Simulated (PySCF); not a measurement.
C4H9, doublet (typed; the unrestricted solution is spin-contaminated), at a GFN2-xTB geometry, with bond 8-1 at 3.0 times its length.

PySCF was given this input:
```python
from pyscf import gto, scf

mol = gto.Mole()
mol.atom = '''
    C     0.80227852    1.76477179   -0.15694418
    C     0.52141927    0.40038107    0.33521225
    C    -0.74490807   -0.31053583    0.05376212
    C    -0.53438974   -1.81153526   -0.16655504
    H     1.85278878    1.87333439   -0.43366452
    H    -1.48498727   -2.30741758   -0.34953270
    H     0.60506598    2.52119607    0.61469385
    H    -1.05758294    2.48960197   -2.74219724
    H    -0.07242301   -2.26159652    0.70904246
    H     0.11552400   -1.97990561   -1.02198077
    H     1.21029694   -0.04478302    1.03354459
    H    -1.22945641    0.12710158   -0.82320378
    H    -1.44553349   -0.19280169    0.89694506
'''
mol.basis = 'sto-3g'
mol.spin = 1
mol.verbose = 5
mol.build()

mf = scf.UHF(mol)
mf.kernel()
mo_i, mo_e, stable_i, stable_e = mf.stability(internal=True, external=True, return_status=True, nroots=6, tol=1e-6)
print('internally stable:', stable_i, ' externally stable:', stable_e)
if not stable_i:
    umf = mf.copy()
    umf.scf_summary = {}
    umf.kernel(umf.make_rdm1(mo_i, mf.mo_occ))
mf.analyze()
```

Question: Estimate the number of basis functions that HF/STO-3G run with PySCF returns for this input.

Answer: 29

Question: What is the computed dipole moment (HF/STO-3G)?

Answer: 0.27 D

Question: Give the total energy at the level HF/STO-3G.

Answer: -154.6457 Eh

Question: What nuclear repulsion energy does HF/STO-3G give?

Answer: 119.1843 Eh

Question: Give the <S^2> at the level HF/STO-3G.

Answer: 1.756

These values belong to the state on which the SCF converged, which isn't shown to be the lowest.
